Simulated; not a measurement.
The gradient vanishes at this geometry of GeH2 (point group C2v).

```xyz
3

Ge     0.0000     0.0000    -0.7373
H      1.1383     0.0000     0.3687
H     -1.1383     0.0000     0.3687
```
Charge 0, spin multiplicity 1.

Problem. Minimum or saddle, according to frozen-core CCSD(T)/def2-TZVP, restricted as run?

Solution. Minimum. Modes (cm⁻¹): 952, 1964, 1967. The log notes that the restricted HF determinant, a minimum among restricted ones, is lowered by spin polarisation, as is common in HF with low-lying triplets, stretched bonds or diradicals.
